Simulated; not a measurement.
`[SeH][SiH2][SeH]` + `COC(C)=N` → `CO[SiH2][SeH]` + `CC(=N)[SeH]`  (formal exchange of groups at the Si–Se bond)

Isolated molecules relaxed with PBE0-D4/def2-TZVP; ΔE leaves out vibrations. CBS: MP2 limit from def2 TZ/QZ plus the TZ coupled-cluster correction, frozen cores. DFT in def2-TZVPP. B3LYP here is the variant with VWN-RPA as its local correlation; programs differ in this. For Se outer-core shells are correlated without core-valence functions, which leaves a few kJ/mol of doubt a bond. Scalar relativity is left out up to krypton. Each species was taken in one conformer, which may not be the lowest.

`[SeH][SiH2][SeH]`:

Z-matrix (Å, degrees):
```
Si
Se 1 2.274
Se 1 2.274 2 114.3
H 1 1.483 2 112.6 3 117.8
H 1 1.483 2 103.5 3 -122.8
H 2 1.469 1 92.9 3 -55.4
H 3 1.469 1 92.9 2 -55.5
```

`COC(C)=N`:

Cartesian coordinates in Å:
```
C -0.565 -1.431 1.179
O -0.263 -0.892 -0.098
C 0.131 0.389 -0.118
C 0.416 0.826 -1.520
N 0.222 1.059 0.952
H -0.863 -2.463 1.002
H 0.308 -1.388 1.833
H -1.375 -0.873 1.652
H 1.199 0.199 -1.953
H 0.733 1.867 -1.548
H -0.476 0.702 -2.137
H 0.533 2.004 0.756
```

`CO[SiH2][SeH]`:

Cartesian coordinates in Å:
```
C 0.757 -0.277 1.496
O -0.142 0.380 0.629
Si -0.551 -0.226 -0.838
Se -1.737 1.307 -2.001
H 0.313 -1.187 1.913
H 1.689 -0.544 0.984
H 0.993 0.402 2.316
H 0.689 -0.611 -1.565
H -1.451 -1.403 -0.719
H -0.560 2.159 -2.215
```

`CC(=N)[SeH]`:

Z-matrix (Å, degrees):
```
C
C 1 1.493
H 1 1.092 2 110.5
H 1 1.092 2 110.6 3 -119.1
H 1 1.090 2 108.9 3 120.4
N 2 1.258 1 121.6 3 -120.4
Se 2 1.939 1 116.1 3 59.5
H 6 1.018 2 113.9 1 -180.0
H 7 1.467 2 96.2 1 0.3
```

```json
{"level": "r2SCAN-D4", "ΔE (kJ/mol)": "9.6", "difference from CCSD(T)/CBS": "5.2"}
{"level": "PBE0-D4", "ΔE (kJ/mol)": "17.7", "difference from CCSD(T)/CBS": "13.3"}
{"level": "B3LYP-D4", "ΔE (kJ/mol)": "3.4", "difference from CCSD(T)/CBS": "-1.0"}
{"level": "ωB97X-V", "ΔE (kJ/mol)": "12.9", "difference from CCSD(T)/CBS": "8.5"}
{"level": "ωB97M-V", "ΔE (kJ/mol)": "10.6", "difference from CCSD(T)/CBS": "6.2"}
{"level": "B2PLYP", "ΔE (kJ/mol)": "1.9", "difference from CCSD(T)/CBS": "-2.5"}
{"level": "r2SCAN", "ΔE (kJ/mol)": "9.7", "difference from CCSD(T)/CBS": "5.3"}
{"level": "B3LYP", "ΔE (kJ/mol)": "3.7", "difference from CCSD(T)/CBS": "-0.7"}
{"level": "HF/def2-TZVPP", "ΔE (kJ/mol)": "10.0", "difference from CCSD(T)/CBS": "5.6"}
{"level": "SCS-MP2/def2-TZVPP", "ΔE (kJ/mol)": "-2.8", "difference from CCSD(T)/CBS": "-7.2"}
{"level": "CCSD/def2-TZVPP", "ΔE (kJ/mol)": "2.8", "difference from CCSD(T)/CBS": "-1.6"}
{"level": "CCSD(T)/def2-TZVPP", "ΔE (kJ/mol)": "2.3", "difference from CCSD(T)/CBS": "-2.1"}
{"level": "HF/def2-QZVPP", "ΔE (kJ/mol)": "8.4", "difference from CCSD(T)/CBS": "4.0"}
{"level": "MP2/def2-QZVPP", "ΔE (kJ/mol)": "0.6", "difference from CCSD(T)/CBS": "-3.8"}
{"level": "SCS-MP2/def2-QZVPP", "ΔE (kJ/mol)": "-2.3", "difference from CCSD(T)/CBS": "-6.7"}
{"level": "CCSD/CBS(def2)", "ΔE (kJ/mol)": "5.0", "difference from CCSD(T)/CBS": "0.6"}
{"level": "CCSD(T)/CBS", "ΔE (kJ/mol)": "4.4", "difference from CCSD(T)/CBS": "0"}
```

Largest T1 diagnostic among the species: 0.013.

In def2-TZVPP, CCSD(T) changes the Hartree–Fock value by −7.7 kJ/mol (the triples alone add −0.5 kJ/mol) and MP2 changes it by −10.0 kJ/mol. From PBE to PBE0 (25 % exact exchange), in def2-TZVPP and without D4, ΔE moves by +4.4 kJ/mol.

CCSD(T)/CBS has its own doubt, a few kJ/mol and more with outer-core shells, so smaller differences from it don't rank the levels.

Wall times of runs on species here (7 to 12 atoms): PBE0-D4/def2-TZVPP single point (4 runs), 2.1 to 3 s each; r2SCAN-D4/def2-TZVPP single point (4 runs), 3.1 to 4.6 s each; B97M-V/def2-TZVPP single point (3 runs), 6 to 8 s each; wB97M-V/def2-TZVPP single point (4 runs), 8 to 11 s each; PBE0-D4/def2-TZVP relaxation (4 runs), 13 to 30 s each; CCSD(T)/def2-TZVPP single point (4 runs), 56 s to 2.3 min each. They ran on 4 threads of various Arm Neoverse and Intel Xeon processors. The hosts were shared with other jobs. The program was a development build.
